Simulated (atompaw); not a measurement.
zirconium (Zr) PAW (atompaw): all-electron and pseudo phase curves

```
Element                 : zirconium
Generator               : atompaw 4.2.0.5
Type                    : PAW
Functional              : PBE
Relativity              : scalar-relativistic
Frozen core             : [Kr]
Valence charge          : 4
Reference configuration : 4d2 5s1.5 5p0 (charge +0.5)
Partial waves           : 5s (bound): rc 3.00 bohr; 5s channel at 0.05 Ry: rc 3.00 bohr; 5p (bound, empty): rc 3.00 bohr; 5p channel at 0.55 Ry: rc 3.00 bohr; 4d (bound): rc 1.90 bohr; 4d channel at -0.1 Ry: rc 3.00 bohr
Local potential         : bessel scheme, radius 2.25 bohr
Core correction         : smooth core density matched at 2.80 bohr
Augmentation charge     : besselshape compensation charge, radius 2.90 bohr; PAW radius 3.00 bohr; waves and projectors: custom rrkj gramschmidtortho
```

The phase is arctan(r·u′/u) with u = r·R(r), unwrapped; energies in Ry, scanned from -3 to 5 Ry. A pole is an energy at which the radial function vanishes at the test radius. The pseudo phase is shifted by a multiple of π to meet the all-electron one at the reference energy, and phase errors are pseudo minus all-electron; the curves can meet again beyond the range given. Levels narrower than the energy grid can be missing from the lists of poles.

```
channel  radius (bohr)  reference energy (Ry)  poles, all-electron  poles, pseudo  unbroken range about the reference energy with phases within 0.05 rad  phase error 1 Ry above the reference energy (rad)
      s           3.02                  -0.52                 1.43     1.30, 1.71                                                              below 1.4                                             -0.000
      p           3.02                  -0.28          -2.56, 2.43           2.64                                                            -2.2 to 3.6                                             +0.001
      d           3.02                  -0.49          -0.10, 4.31    -0.10, 3.66                                                              below 1.4                                             -0.001
```

Phases in the d channel:

```csv
E (Ry),all-electron,pseudo
-3.00,1.365,1.365
-2.76,1.354,1.354
-2.52,1.341,1.341
-2.28,1.326,1.326
-2.04,1.307,1.306
-1.80,1.281,1.281
-1.56,1.246,1.245
-1.32,1.191,1.190
-1.08,1.090,1.090
-0.84,0.832,0.832
-0.60,-0.268,-0.268
-0.36,-1.308,-1.308
-0.12,-1.561,-1.561
0.12,-1.673,-1.673
0.36,-1.752,-1.752
0.60,-1.824,-1.825
0.84,-1.907,-1.910
1.08,-2.023,-2.030
1.32,-2.213,-2.237
1.56,-2.583,-2.665
1.80,-3.256,-3.427
2.04,-3.886,-4.024
2.28,-4.213,-4.306
2.52,-4.381,-4.452
2.76,-4.479,-4.541
3.00,-4.545,-4.602
3.24,-4.592,-4.648
3.48,-4.628,-4.686
3.72,-4.657,-4.720
3.96,-4.681,-4.752
4.20,-4.703,-4.785
4.44,-4.723,-4.821
4.68,-4.742,-4.864
4.92,-4.760,-4.920
```

Cost: the atompaw run behind this took 2.9 s of wall time on one thread (processor not recorded).
